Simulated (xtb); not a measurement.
xtb input (GFN2-xTB):

```bash
xtb mol.xyz --gfn 2 --ohess tight --chrg -1 --uhf 0
```
mol.xyz:
```
6

F      1.40021937    -0.96509982     0.26230598
B      0.46271692     0.09677042     0.12066707
F      1.09789318     1.25285867     0.24058494
Si    -1.45876430    -0.18387756    -0.41286345
H     -1.78660236    -1.42683299     0.46900902
H     -2.09214751     0.91635426     0.40172151
```

From its output:

```
-4- optimizer_ancopt: Could not relax/optimize structure
-3- optimizer_relax: SCF not converged, aborting...
-2- xtb_calculator_singlepoint: Electronic structure method terminated
-1- scf: Self consistent charge iterator did not converge
########################################################################
```

Convergence was not reached.
